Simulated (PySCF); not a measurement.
Isomers of [C6H14N]+ (charge +1), one GFN2-xTB conformer each. Single-point energies are computed at PBE0/pcSseg-1 (PySCF, gas phase, no added dispersion term), electronic only.

Task: Rank them by PBE0/pcSseg-1 energy, lowest first (kJ/mol).
A. `[CH3:1][CH2:2][CH2:3][NH+:4]1[CH2:5][CH2:6][CH2:7]1` (charge +1) with C1–C2–C3–N4 63°, C2–C3–N4–C5 74°, C3–N4–C5–C6 133°, N4–C5–C6–C7 -9°, C5–C6–C7–N4 9°, C3–N4–C7–C6 -132°
B. `[CH3:1][C@@H:2]1[CH2:3][CH2:4][CH2:5][NH2+:6][CH2:7]1` (charge +1) with C1–C2–C3–C4 -177°, C2–C3–C4–C5 57°, C3–C4–C5–N6 -58°, C4–C5–N6–C7 60°
C. `[CH3:1][N+:2]1([CH3:3])[CH2:4][CH2:5][CH2:6][CH2:7]1` (charge +1) with C1–N2–C4–C5 106°, N2–C4–C5–C6 35°, C4–C5–C6–C7 -42°, C5–C6–C7–N2 35°
D. `[CH3:1][NH2+:2][CH2:3][CH:4]1[CH2:5][CH2:6][CH2:7]1` (charge +1) with C1–N2–C3–C4 -179°, N2–C3–C4–C5 -69°, C3–C4–C5–C6 -128°, C4–C5–C6–C7 10°, C5–C6–C7–C4 -10°, C3–C4–C7–C6 129°
E. `[CH2:1]=[N+:2]([CH3:3])[CH2:4][CH2:5][CH2:6][CH3:7]` (charge +1) with C1–N2–C4–C5 -90°, N2–C4–C5–C6 179°, C4–C5–C6–C7 -179°

Result: B (0.0), C (44.2), A (100.1), E (107.9), D (115.4).

As drawn, the highest has a four-membered ring, which the lowest lacks. Neighbours under 21 kJ/mol apart (CCC[NH+]1CCC1 and C=[N+](C)CCCC; C=[N+](C)CCCC and C[NH2+]CC1CCC1) can change places with a better method, another conformer or zero-point energy. GFN2-xTB itself gives, in the same order: 24.2, 0.0, 87.2, 106.6, 122.4. GFN2-xTB puts C[N+]1(C)CCCC1 lowest instead; measured from each level's own lowest isomer, the values differ by up to 44.2 kJ/mol (C[N+]1(C)CCCC1: 0.0 against 44.2).

Task: Which frontier levels and rotational constants go with these structures?

Result: 
```
             SMILES  HOMO (eV, PBE0/pcSseg-1)  LUMO (eV)     A, B, C (MHz)
C[C@@H]1CCC[NH2+]C1                    -13.32      -4.14  4236, 2218, 1614
     C[N+]1(C)CCCC1                    -14.04      -3.28  4031, 2291, 2148
      CCC[NH+]1CCC1                    -13.96      -3.93  5903, 1447, 1390
      C=[N+](C)CCCC                    -12.93      -7.03  6153, 1106, 1048
     C[NH2+]CC1CCC1                    -12.49      -4.27  7207, 1249, 1153
```

Timing: 5 timed runs behind this (PBE0/pcSseg-1 NMR shielding; inputs of 21 atoms) needed 22 to 33 s of wall time each (median 32 s), on one thread of Arm Neoverse V1 (where recorded). Some hosts were shared with other jobs.
